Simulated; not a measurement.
Reactions of C7H16, SMILES `CCC(C)C(C)C`.

Gas-phase electronic energies from the program, PBE0-D4/def2-TZVP geometries. CBS: MP2 limit from def2 TZ/QZ plus the TZ coupled-cluster correction, frozen cores. This one scheme is used for every species. DFT in def2-TZVPP. B3LYP here is the variant with VWN-RPA as its local correlation; programs differ in this. Elements past krypton have def2 core potentials. For In outer-core shells are correlated without core-valence functions, which leaves a few kJ/mol of doubt a bond. Each species was taken in one conformer, which may not be the lowest.

```
                                                                reaction  CCSD(T)/CBS(def2) (kJ/mol)
`CCC(C)C(C)C` + `[OH][In]([SH])[SH]` → `C[O][In]([SH])[SH]` + `CCC(C)CC`                          65
                                             `CCC(C)C(C)C` → `CCCCC(C)C`                           ?
                             `CCC(C)C(C)C` + `CC` → `CCCC(C)C(C)C` + CH₄                         -10
                              `CCC(C)C(C)C` + CH₃SH → `CCSC` + `CCC(C)C`                           ?
                    `CCC(C)C(C)C` + `CC` → `CC[C@@H](C)[C@H](C)CC` + CH₄                          -8
         `CCC(C)C(C)C` + `[SiH3]O[Si]S` → `CS[Si]O[SiH3]` + `CC(C)C(C)C`                           7
           `CCC(C)C(C)C` + `CCC(C)C(=O)O` → `CCOC(=O)C(C)CC` + `CCC(C)C`                          29
```

(1) Fill in the missing values. (Best estimate.)

Largest T1 diagnostic: 0.015, for `C[O][In]([SH])[SH]`.

## Answers

(1) The program gave: `CCC(C)C(C)C` → `CCCCC(C)C`: -2.4 kJ/mol; `CCC(C)C(C)C` + CH₃SH → `CCSC` + `CCC(C)C`: -1.4 kJ/mol.

Wall times of runs on species here (5 to 26 atoms): PBE0-D4/def2-TZVPP single point (17 runs), 0.25 to 21 s each on 2 to 6 threads, plus one NVIDIA H100 GPU for 9 of the runs; PBE0-D4/def2-TZVP vibrational analysis (8 runs), 1.7 s to 3.9 min each on 2 to 4 threads. They ran on various AMD EPYC, Arm Neoverse and Intel Xeon processors (where recorded). Some hosts and some GPUs were shared with other jobs. The program was a development build.
